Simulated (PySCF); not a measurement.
The numbers are results of r2SCAN-D4/def2-TZVP (PySCF), not measurements. All species are isolated molecules in the gas phase. One relaxed conformer stands for a flexible species; it need not be the lowest. Delta-SCF ions had no search for a lower state. Excitations are Tamm–Dancoff values on a coarser integration grid. The basis has no diffuse functions, so Rydberg states are missing or too high.

Reference species (SMILES): `[SiH](=O)[SiH2][SiH3]` (O–Si–Si–Si torsion 8°) (neutral, multiplicity 1).

| Property | Result |
|---|---|
| HOMO–LUMO gap | 3.50 eV |
| T1 excitation (TDA) | 3.03 eV |
| S1 oscillator strength | 0.002 |
| vertical ionisation energy (Delta-SCF) | 9.43 eV |

Changed species: `O[SiH]1[SiH2][SiH2]1` (H–O–Si–Si torsion 43°).

Q: Give the shifts of the HOMO–LUMO gap, T1 excitation (TDA), S1 oscillator strength and vertical ionisation energy (Delta-SCF).

A: the HOMO–LUMO gap goes up by 0.32 eV, to 3.82 eV; the T1 excitation (TDA) rises by 0.22 eV, to 3.25 eV; the S1 oscillator strength stays essentially unchanged; the vertical ionisation energy (Delta-SCF) drops by 0.93 eV, to 8.50 eV.
